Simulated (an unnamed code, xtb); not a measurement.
Species: CRe (charge 0, quartet). The spin state was set by rule; other spins were not relaxed. SMILES: [C][Re]

Atoms: Re1, C2. Bonds: Re1-C2.

Optimised bond lengths (Å) and angles (degrees) at several levels: GFN-FF with xtb; GFN1-xTB with xtb; GFN2-xTB with xtb; HF/def2-TZVP with the unnamed code; SVWN5/def2-TZVP with the unnamed code. The HF and SVWN5 runs are unrestricted. The HF solution is heavily spin-contaminated (⟨S²⟩ = 6.04), so its bond length is not that of a pure quartet; the SVWN5 solution (⟨S²⟩ = 3.80) is close to a pure quartet.

| coordinate | GFN-FF | GFN1-xTB | GFN2-xTB | HF/def2-TZVP | SVWN5/def2-TZVP |
|---|---|---|---|---|---|
| Re1-C2 | (withheld) | 1.823 | 1.826 | 1.991 | 1.685 |

Problem. Complete the blanks.

Solution. 
- Re1-C2, GFN-FF: 1.680
